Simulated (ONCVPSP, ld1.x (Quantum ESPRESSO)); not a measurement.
**Pseudopotentials across the periodic table**

Generated with ld1.x 7.5 (TM, RRKJ, ultrasoft, PAW), atompaw 4.2 or ONCVPSP 4.0.1. The cutoff is in Ry: for ld1.x and atompaw files where the sum of valence levels is converged to 10 mRy in a Bessel basis, for ONCV files where the hardest occupied wave has 1 mHa per electron of residual kinetic energy. The error is the largest all-electron minus pseudo excitation energy over each file’s own four to seven test configurations (ionisations up to +4, promotions, holes and added fractions of an electron), all of which were solved. The labels leave out finer settings (local radius, basis sizes, second energies), which also bear on the numbers. Spin-polarised tests are not counted. The rows are a selection from randomly drawn settings: files with unsolved tests, undetermined cutoffs or missed reference levels are left out.

A true bound ghost makes a file unfit for plane-wave use even where its test errors are small: the radial tests pick states by their node count and pass the ghost by.

| element | potential | cutoff (Ry) | largest error (meV) | bound ghosts |
| --- | --- | --- | --- | --- |
| Be | ONCV, LDA (Perdew-Zunger), scalar-relativistic, rc 1.85/1.95 (sp), local smoothed, core correction yes, reference 2s2, qcut 4.5/3.9, projectors 2/2 | 12 | -14 | none |
| O | ONCV, PBEsol, fully relativistic, rc 0.75/1.95 (sp), local smoothed, core correction no, reference 2s1.75 2p4.25, qcut 8/6, projectors 1/2 | 140 | +1186 | none |
| Zn | RRKJ, PBE, scalar-relativistic, rc 1.75/2.15 (sp), local s, core correction no, reference 4s1 4p1 | 12 | +87 | none |
| Sb | ONCV, PBE, scalar-relativistic, rc 1.25/1.50/1.20/1.15 (spdf), local smoothed, core correction no, reference 4s2 4p6 4d10 5s1.5 5p3.5, qcut 11/7.6/15/8.6, projectors 2/2/2/2 | 107 | -114 | none |
| Ir | ONCV, LDA (Perdew-Wang 92), scalar-relativistic, rc 1.30/1.85/2.15 (spd), local smoothed, core correction yes, reference 5s2 5p6 5d7, qcut 7.3/8.2/6.8, projectors 2/2/2 | 52 | +6.3 | s |
| Th | ONCV, PBEsol, fully relativistic, rc 2.65/2.90/4.00/3.75 (spdf), local smoothed, core correction yes, reference 6s2 6p6 6d2 7s1.5 7p0.5, qcut 5.5/5.2/4.7/2.8, projectors 2/2/3/1 | 18 | -5.2 | none |

Question: Fill in the row for W: ONCV, PBEsol, scalar-relativistic, rc 1.70/1.30/2.15 (spd), local smoothed, core correction yes, reference 5s2 5p6 5d4 6s2, qcut 7.8/7.6/6.7, projectors 3/3/1.

Answer: cutoff 79 Ry, largest error -26 meV, bound ghosts: s, p.

Question: Fill in the row for K: ONCV, PBEsol, non-relativistic, rc 2.40/1.94/2.35 (spd), local smoothed, core correction no, reference 3s2 3p6 4s1, qcut 5.6/10.7/4.1, projectors 2/2/1.

Answer: cutoff 23 Ry, largest error +16 meV, bound ghosts: none.

Question: Fill in the row for Bi: ONCV, PBE, scalar-relativistic, rc 1.30/1.25/1.60 (spd), local smoothed, core correction yes, reference 5s2 5p6 5d10 6s2 6p3, qcut 8.7/9.4/7.7, projectors 2/2/1.

Answer: cutoff 70 Ry, largest error -50 meV, bound ghosts: none.

Run times: 9 timed runs behind this took 2.6 to 9.7 s of wall time each (median 3.6 s), on one thread (processor not recorded).
